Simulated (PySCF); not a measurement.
Isomers of C5H11NO, one GFN2-xTB conformer each. Single-point energies are computed at PBE0/pcSseg-1 (PySCF, gas phase, no added dispersion term), electronic only.

```
      SMILES  GFN2-xTB relative energy (kJ/mol)
CC(C)N(C)C=O                                0.0
CO/C=C\N(C)C                              132.1
CNC(=O)C(C)C                                3.0
```

Conformers: `[CH3:1][CH:2]([CH3:3])[N:4]([CH3:5])[CH:6]=[O:7]` with C1–C2–N4–C5 58°, C2–N4–C6–O7 0°; `[CH3:1][O:2]/[CH:3]=[CH:4]\[N:5]([CH3:6])[CH3:7]` with C1–O2–C3–C4 -164°; `[CH3:1][NH:2][C:3](=[O:4])[CH:5]([CH3:6])[CH3:7]` with C1–N2–C3–O4 2°, N2–C3–C5–C6 89°.

**Question.** What does PBE0/pcSseg-1 give for the same structures?

**Answer.** 
```tsv
SMILES	PBE0/pcSseg-1 E (Eh)	PBE0/pcSseg-1 (kJ/mol)	GFN2-xTB (kJ/mol)	point group
CNC(=O)C(C)C	-326.73347	0.0	3.0	C1
CC(C)N(C)C=O	-326.72080	33.3	0.0	near Cs
CO/C=C\N(C)C	-326.64949	220.5	132.1	C1
```

GFN2-xTB puts CC(C)N(C)C=O lowest instead; measured from each level's own lowest isomer, the values differ by up to 88.4 kJ/mol (CO/C=C\N(C)C: 132.1 against 220.5). As drawn, the lowest has a C=O bond, an N–H bond and a C(=O)–N unit, which the highest lacks; the highest has a C=C bond outside aromatic rings, which the lowest lacks.

**Question.** Which frontier levels, dipoles and rotational constants go with these structures?

**Answer.** 
```
      SMILES  HOMO (eV, PBE0/pcSseg-1)  LUMO (eV)  dipole (D)     A, B, C (MHz)
CNC(=O)C(C)C                     -7.18       0.94        3.63  4727, 1692, 1478
CC(C)N(C)C=O                     -7.00       0.97        4.01  3375, 2046, 1765
CO/C=C\N(C)C                     -4.95       1.32        0.48  6923, 1365, 1173
```

Timing: 3 timed runs behind this (PBE0/pcSseg-1 NMR shielding; inputs of 18 atoms) took 12 to 24 s of wall time each, on one thread of various AMD EPYC and Arm Neoverse processors. The hosts were shared, so the times are rough.
